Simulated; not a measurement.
Results at the PBE0-D4/def2-TZVP geometry: size of the dipole moment (PBE/def2-TZVPP) 3.21 D; HOMO–LUMO gap (B3LYP/def2-TZVPP) 5.68 eV; size of the dipole moment (ωB97M-V/def2-TZVPP) 3.17 D.

Each molecule was computed in one conformer, which needn't be the lowest.

**Question.** Which molecule gave them?
A. `[OH][Hf]([F])([Cl])[Br]`
B. `[OH][Hf]([Cl])([Cl])[I]`
C. `C[N](C)[Hf]([F])([SeH])[N](C)C`
D. `C[N](C)[Hf]([I])([N](C)C)[N](C)C`

**Answer.** C. The others give `C[N](C)[Hf]([I])([N](C)C)[N](C)C`: 3.59, 5.96, 3.54; `[OH][Hf]([Cl])([Cl])[I]`: 2.73, 5.87, 2.84; `[OH][Hf]([F])([Cl])[Br]`: 2.79, 7.05, 2.87.

B3LYP here is the variant with VWN-RPA as its local correlation; programs differ in this.

Wall-clock times of runs on species here: PBE0-D4/def2-TZVP vibrational analysis (2 runs), 1.8 to 2.4 min each. They ran on 4 threads of Arm Neoverse V2 (where recorded). Some shared hosts; development build.
